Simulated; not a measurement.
The numbers below are computed, except where a source is named.
Lv, 116 electrons, occupied as [Rn] 5f14 6d10 7s2 7p3.5 6f0.5 (fractional occupations, a model configuration).

Level of theory: Dirac Kohn-Sham, PBE, spin-unpolarised, spherical densities, finite nucleus; open shells fill j = l - 1/2 first; Fermi nuclear charge, rms radius 6.12 fm (estimated from 0.836 A^(1/3) + 0.57 fm) (a radial shooting solver on a logarithmic mesh with Libxc functionals).

Energy parts (eV):
part                       energy
total                 -1421504.38
kinetic                2120089.04
electron-nucleus      -4019956.50
Hartree                 498959.52
exchange-correlation    -20596.44

Orbitals (lengths in bohr, moments of r in powers of bohr; <r^-3> diverges for s and p1/2):
orbital,occ.,eigenvalue (eV),<r^2>,<r^4>,<r^-3>,<r>,small-component weight
1s1/2,2,-210982.2,0.0001238,4.950e-08,-,0.009155,2.26e-01
2s1/2,2,-43651.39,0.001744,5.759e-06,-,0.03748,5.63e-02
2p1/2,2,-42724.22,0.001095,2.895e-06,-,0.02864,5.73e-02
2p3/2,4,-29405.79,0.002242,9.979e-06,85120,0.04281,4.19e-02
3s1/2,2,-11802.37,0.01164,0.0002101,-,0.1000,1.98e-02
3p1/2,2,-11309.59,0.01005,0.0001661,-,0.09192,2.00e-02
3p3/2,4,-8069.026,0.01603,0.0004037,23560,0.1172,1.54e-02
3d3/2,4,-7259.606,0.01168,0.0002407,4280,0.09964,1.53e-02
3d5/2,6,-6733.134,0.01317,0.0002987,2751,0.1063,1.44e-02
4s1/2,2,-3439.728,0.05236,0.003929,-,0.2148,7.80e-03
4p1/2,2,-3189.159,0.05034,0.003721,-,0.2096,7.76e-03
4p3/2,4,-2254.830,0.07410,0.007926,7029,0.2552,5.99e-03
4d3/2,4,-1857.754,0.06986,0.007400,1258,0.2462,5.75e-03
4d5/2,6,-1713.262,0.07646,0.008811,777.0,0.2579,5.41e-03
4f5/2,6,-1193.722,0.06462,0.006996,213.9,0.2368,5.05e-03
4f7/2,8,-1150.712,0.06749,0.007584,192.1,0.2423,4.90e-03
5s1/2,2,-931.1065,0.2000,0.05542,-,0.4225,3.02e-03
5p1/2,2,-815.5650,0.2053,0.05925,-,0.4271,2.92e-03
5p3/2,4,-541.1339,0.2973,0.1238,2060,0.5146,2.19e-03
5d3/2,4,-370.9545,0.3298,0.1580,337.5,0.5396,1.95e-03
5d5/2,6,-333.1722,0.3608,0.1890,204.0,0.5646,1.81e-03
6s1/2,2,-190.0927,0.7943,0.8755,-,0.8447,9.58e-04
6p1/2,2,-145.9357,0.8861,1.109,-,0.8906,8.63e-04
5f5/2,6,-130.0152,0.4654,0.3489,43.77,0.6346,1.38e-03
5f7/2,8,-121.4888,0.4874,0.3835,38.68,0.6494,1.33e-03
6p3/2,4,-83.2820,1.373,2.700,441.8,1.109,5.72e-04
6d3/2,4,-30.9609,2.114,7.034,51.38,1.363,3.76e-04
6d5/2,6,-25.4177,2.423,9.394,29.20,1.457,3.29e-04
7s1/2,2,-23.0210,4.366,28.27,-,1.973,1.82e-04
7p1/2,2,-12.5472,6.191,60.57,-,2.335,1.26e-04
7p3/2,1.5,-6.0225,12.22,244.7,37.99,3.267,5.97e-05
6f5/2,0.5,-0.2829,766.5,737300,0.00008692,26.85,3.55e-07

The highest occupied level is 6f5/2 at -0.283 eV. The electron density at the nucleus is 5.052e+07 e/bohr^3. Summed over all electrons, <r^2> = 469.1 bohr^2, which gives a Langevin (diamagnetic) susceptibility term of -372 x 10^-6 cm^3/mol. The density falls to 0.001 e/bohr^3 at r = 4.59 bohr.

Empty levels of this run are not shown, since the potential may be unsettled where no density lies.

The calculation behind this needed 0.74 s of wall time on one thread (processor not recorded).
